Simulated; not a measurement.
Ionisation ladder of iron, from Fe XXIII to Fe XXVI. Each ion is in the ground configuration listed by NIST, and IE = E(next ion) - E(this ion), with E = 0 for the bare nucleus. All-electron calculation, scalar-relativistic Kohn-Sham, PBEsol, spin-polarised, spherical densities, finite nucleus; open shells are filled with parallel spins first; Fermi nuclear charge, rms radius 3.7377 fm. Program: a radial shooting solver on a logarithmic mesh with Libxc functionals.

\begin{tabular}{lrrrrrrrrr}
species & configuration & E (hartree) & IE, Delta-SCF (eV) & -e(HOMO) (eV) & HOMO & <r> HOMO (bohr) & IE, NIST (eV) & kind & error (eV) \\ \hline
Fe XXIII & [He] 2s2 & -811.59637 & 1945.7 & 1907.3 & 2s & 0.242 & 1950 & semi-emp. & -4.7 \\
Fe XXIV & [He] 2s1 & -740.09500 & 2046.4 & 2007.7 & 2s up & 0.240 & 2045.8 & theory & +0.6 \\
Fe XXV & [He] & -664.89151 & 8824.7 & 8665.2 & 1s & 0.0579 & 8828.2 & theory & -3.5 \\
Fe XXVI & 1s1 & -340.59074 & 9267.9 & 9105.0 & 1s up & 0.0571 & 9277.7 & theory & -9.7 \\
\end{tabular}

Reference values: NIST Atomic Spectra Database (exp. = measured, semi-emp. = semi-empirical, theory = theoretical value adopted there). Errors are taken from the NIST values before rounding. The ionisation energy per charge of the ion left behind rises most, in proportion, at Fe XXV ([He]), from 85.266 to 352.99 eV.

Timing: 4 timed runs behind this took 0.03 to 0.05 s of wall time each, on one thread (processor not recorded).
